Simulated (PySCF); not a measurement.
Method: PBE0/pcSseg-1 in PySCF (dipole) on a GFN2-xTB geometry, gas phase. One conformer each; commonest isotopes, rigid rotors.

Species:
1. `[OH:1][CH:2]1[CH2:3][CH2:4][CH2:5][CH2:6]1` with H–O1–C2–C3 -61°, O1–C2–C3–C4 -96°, C2–C3–C4–C5 -39°, C3–C4–C5–C6 41°, C4–C5–C6–C2 -28° (cyclopentanol)
2. `[CH3:1][CH2:2][CH2:3][C:4]([CH3:5])([CH3:6])[C:7](=[O:8])[Cl:9]` with C1–C2–C3–C4 176°, C2–C3–C4–C5 63°, C3–C4–C7–O8 123°
3. `[CH2:1]=[CH:2][c:3]1[p:4][cH:5][p:6][c:7]([C:8]([CH3:9])=[O:10])[p:11]1` with C1–C2–C3–P4 -178°, P6–C7–C8–C9 7°
4. `[CH3:1][CH2:2][S:3][Si@@H:4]([CH2:5][F:6])[CH2:7][SiH3:8]` with C1–C2–S3–Si4 82°, C2–S3–Si4–C5 62°, S3–Si4–C5–F6 166°, S3–Si4–C7–Si8 -62°

Rotational constants (MHz) and dipole components (D):

```csv
set,A,B,C,μa,μb,μc
P,1525,1054,862.6,1.92,1.63,1.74
Q,1498,680.7,535.0,1.73,0.38,0.09
R,1136,605.2,396.5,0.53,1.96,0.34
S,5783,3307,2545,0.24,1.07,1.03
```

Problem. Match each set to its species.

Solution. P = 2, Q = 4, R = 3, S = 1.

- 1 (set S): mass 86.1 u, 6 heavy atoms, longest extent 5.0 Å, C1, asymmetric top, Ia, Ib, Ic = 87.4, 152.8, 198.5 u·Å².
- 2 (set P): mass 148.1 u, 9 heavy atoms, longest extent 6.9 Å, C1, asymmetric top, Ia, Ib, Ic = 331.3, 479.5, 585.9 u·Å².
- 3 (set R): mass 200.0 u, 11 heavy atoms, longest extent 8.7 Å, C1, asymmetric top, Ia, Ib, Ic = 444.9, 835.0, 1274.6 u·Å².
- 4 (set Q): mass 168.0 u, 8 heavy atoms, longest extent 8.8 Å, C1, asymmetric top, Ia, Ib, Ic = 337.4, 742.4, 944.6 u·Å².

Each constant is 505379 MHz·u·Å² over a principal moment. Point groups hold within 0.08 Å; constants that symmetry makes equal can differ a little in the computed geometry, and forbidden dipole components can keep a residue. No structure here is proved a minimum.

Cost: 4 timed runs behind this (PBE0/pcSseg-1 NMR shielding; inputs of 16 to 22 atoms) needed 15 s to 2.2 min of wall time each, on one thread of Arm Neoverse V1 or Arm Neoverse V2 (where recorded). Some hosts were shared with other jobs.
